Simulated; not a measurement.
cis-[FeBr2(acac)2]- (C10H14Br2FeO4⁻), 31 atoms. Hardware: 2 threads of AMD EPYC 7R13 on a shared host and a share (18 GiB) of an NVIDIA H100 80GB HBM3.

Correlated methods freeze 37 core orbitals; core or outer-core shells of Br, Fe are correlated, in sets that lack core-valence functions. Single mean-field runs in def2-TZVP are fitted with def2-universal-jkfit.

Q: How many basis functions does each of these runs have, and roughly what does it cost? PBE-D4/def2-SVP, charge -1 sextet, energy with a search over starts; revPBE-D4/def2-TZVP, charge -1 sextet, energy, from earlier orbitals; HF/STO-3G, charge -1 sextet, energy; MP2/def2-SVP, charge -1 sextet, energy, from earlier orbitals; PBE-D4/def2-SVP, charge -1 sextet, energy, from earlier orbitals; PBE-D4/def2-TZVP, charge -1 sextet, energy and forces, from earlier orbitals; PBE0-D4/def2-TZVP, charge -1 sextet, energy, from earlier orbitals; RPA@PBE/def2-SVP, charge -1 sextet, energy, from earlier orbitals; PBE0-D4/def2-SVP, charge -1 sextet, energy, from earlier orbitals; r2SCAN-D4/def2-TZVP, charge -1 sextet, energy, from earlier orbitals; PBE-D4/def2-SVP, charge -1 sextet, relaxation, 22 steps.

A: Other jobs shared the machine, so times can vary by a factor of up to 3.

```json
{"run": "HF/STO-3G, charge -1 sextet, energy", "functions": "138", "fitting or Cholesky vectors": "1835", "wall time": "2 s", "peak host memory (GiB)": "0.82"}
{"run": "PBE-D4/def2-SVP, charge -1 sextet, energy, from earlier orbitals", "functions": "361", "fitting or Cholesky vectors": "4034", "wall time": "4.5 s", "peak host memory (GiB)": "1.1"}
{"run": "MP2/def2-SVP, charge -1 sextet, energy, from earlier orbitals", "functions": "361", "fitting or Cholesky vectors": "3665", "wall time": "4.9 s", "peak host memory (GiB)": "1"}
{"run": "PBE0-D4/def2-SVP, charge -1 sextet, energy, from earlier orbitals", "functions": "361", "fitting or Cholesky vectors": "3665", "wall time": "4.9 s", "peak host memory (GiB)": "1.1"}
{"run": "revPBE-D4/def2-TZVP, charge -1 sextet, energy, from earlier orbitals", "functions": "659", "fitting or Cholesky vectors": "2106", "wall time": "5.5 s", "peak host memory (GiB)": "1.2"}
{"run": "PBE0-D4/def2-TZVP, charge -1 sextet, energy, from earlier orbitals", "functions": "659", "fitting or Cholesky vectors": "2106", "wall time": "6 s", "peak host memory (GiB)": "1.2"}
{"run": "PBE-D4/def2-TZVP, charge -1 sextet, energy and forces, from earlier orbitals", "functions": "659", "fitting or Cholesky vectors": "2106", "wall time": "7 s", "peak host memory (GiB)": "1.2"}
{"run": "RPA@PBE/def2-SVP, charge -1 sextet, energy, from earlier orbitals", "functions": "361", "fitting or Cholesky vectors": "3665", "wall time": "7 s", "peak host memory (GiB)": "1.9"}
{"run": "r2SCAN-D4/def2-TZVP, charge -1 sextet, energy, from earlier orbitals", "functions": "659", "fitting or Cholesky vectors": "2106", "wall time": "7 s", "peak host memory (GiB)": "1.4"}
{"run": "PBE-D4/def2-SVP, charge -1 sextet, energy with a search over starts", "functions": "361", "fitting or Cholesky vectors": "4034", "wall time": "13 s", "peak host memory (GiB)": "1.2"}
{"run": "PBE-D4/def2-SVP, charge -1 sextet, relaxation, 22 steps", "functions": "361", "fitting or Cholesky vectors": "4034", "wall time": "91 s", "peak host memory (GiB)": "1.1"}
```
